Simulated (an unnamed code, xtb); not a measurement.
One start, two levels: Ge2H10Si2, drawn as [SiH3][SiH2][GeH2][GeH3].

```xyz
14

Ge    -0.2372     0.6025     1.4477
Si    -1.1597     0.9165    -0.6480
Si     0.3925     0.4856    -2.1930
Ge     0.6434    -1.6182     1.5789
H     -1.3272     0.7983     2.5320
H      0.9085     1.6239     1.6626
H     -1.6200     2.3064    -0.7816
H     -2.2934    -0.0027    -0.8255
H      0.8449    -0.9061    -2.0492
H     -0.1801     0.6840    -3.5326
H      1.5331     1.3934    -2.0016
H      1.2644    -1.8469     2.9804
H      1.7308    -1.8000     0.4894
H     -0.5001    -2.6368     1.3405
```
Charge 0, spin multiplicity 1.

With GFN2-xTB as run in xtb 6.7.1 the first stationary point (very flat minimum (lowest mode 9 cm⁻¹; its symmetry is not resolved)) lies 7.50 kcal/mol below the start; the intended bonds are there; point group C1.

Problem. What does PBE0/def2-TZVP, restricted as run in the unnamed code give from the same start?

Solution. The same connectivity: the first stationary point (minimum) lies 3.61 kcal/mol below the start; the intended bonds are there; point group C1.
Bonds (Å): Ge1–Si2 2.385, Ge1–Ge4 2.427, Ge1–H5 1.541, Ge1–H6 1.541, Si2–Si3 2.340, Si2–H7 1.490, Si2–H8 1.490, Si3–H9 1.488, Si3–H10 1.488, Si3–H11 1.488, Ge4–H12 1.538, Ge4–H13 1.538, Ge4–H14 1.538; angles (°): Si2–Ge1–Ge4 111.9, Si2–Ge1–H5 110.0, Si2–Ge1–H6 109.5, Ge4–Ge1–H5 109.0, Ge4–Ge1–H6 108.9, H5–Ge1–H6 107.5, Ge1–Si2–Si3 111.2, Ge1–Si2–H7 109.7, Ge1–Si2–H8 108.7, Si3–Si2–H7 109.7, Si3–Si2–H8 109.5, H7–Si2–H8 108.0, Si2–Si3–H9 109.9, Si2–Si3–H10 111.0 (the first ones only). PBE0: Another start of this set ends 3.71 kcal/mol lower at this level ([SiH3][GeH]([SiH3])[GeH3]; Cs). Bonds are judged by distance (1.2 times the sum of covalent radii, 1.32 for bridging hydrogen, 1.5 where pieces are held stiffly; atoms across a flat four-ring of two O, N, S or halogen bridges, and doubly bridged s-block atoms, are not joined).
